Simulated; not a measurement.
The gradient vanishes at this geometry of PdH2.

```xyz
3

Pd     0.0046    -0.0245    -0.8148
H      0.8667     0.0120     0.4124
H     -0.8713     0.0125     0.4025
```
Charge 0, spin multiplicity 1.

### Question
A frequency calculation with CCSD(T)/def2-TZVP with def2 ECPs, restricted, no frozen orbitals as run follows. What does it show?

### Answer
Minimum. Modes (cm⁻¹): 503, 2180, 2254. No other multiplicity that converged ends lower. Frozen orbitals beyond the core potentials: 0. Spin–orbit coupling is left out, which matters for heavy atoms.
